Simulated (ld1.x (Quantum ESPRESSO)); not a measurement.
Hf (Z = 72): excitation energies, all-electron against ultrasoft

- Element: Hf (Z = 72)
- Generator: ld1.x (Quantum ESPRESSO) 7.5
- Type: ultrasoft
- Functional: BP86
- Relativity: fully relativistic
- Frozen core: [Kr] 4d10 4f14
- Valence charge: 12
- Reference configuration: 5s2 5p6 5d2 6s0.5 6p0 (charge +1.5)
- Partial waves: 5s (bound): rcut 1.80, rcutus 2.40 bohr; 6s (bound): rcut 1.80, rcutus 2.40 bohr; 5p (bound): rcut 1.75, rcutus 1.95 bohr; 6p (bound, empty): rcut 1.75, rcutus 1.95 bohr; 5d (bound): rcut 2.50, rcutus 3.10 bohr; 5d channel at 1.6 Ry: rcut 2.50, rcutus 3.10 bohr
- Local potential: all-electron potential smoothed inside 1.50 bohr (lloc = -1)
- Core correction: a·sin(br)/r model core inside 2.05 bohr
- Augmentation charge: PSQ, inside the norm-conserving radii

Open shells are filled in proportion to 2j + 1 (rel_dist='average').

Energies are relative to the spin-unpolarised reference configuration 5s2 5p6 5d2 6s0.5 6p0; without spin polarisation the order of configurations can differ from experiment. Not all tests gave a result: test run stopped at test 4 of 7 (negative rho).

Its overlap operator is not positive definite in a basis up to 400 Ry (lowest eigenvalue s -0.02, p1/2 -0.07), so the file is unfit for use: the generalised eigenproblem breaks down once the basis is large enough, and its test numbers describe a broken file.

| valence configuration | charge | ΔE all-electron (eV) | error AE − PS (meV) |
| --- | --- | --- | --- |
| 5s2 5p6 5d2 6s2 6p0 | 0 | -14.534 | -0.6 |
| 5s2 5p6 5d2 6s1 6p0 | +1 | -6.380 | -0.4 |
| 5s2 5p6 5d2 6s0 6p0 | +2 | 7.979 | -0.8 |

ld1.x printed “convergence not achieved” for 3 of the counted tests; their residual had stalled under 1e-8, short of the target of 1e-14.

The ghost test of this file was not conclusive.

The run behind this took 6.4 s of wall time on one thread (processor not recorded).
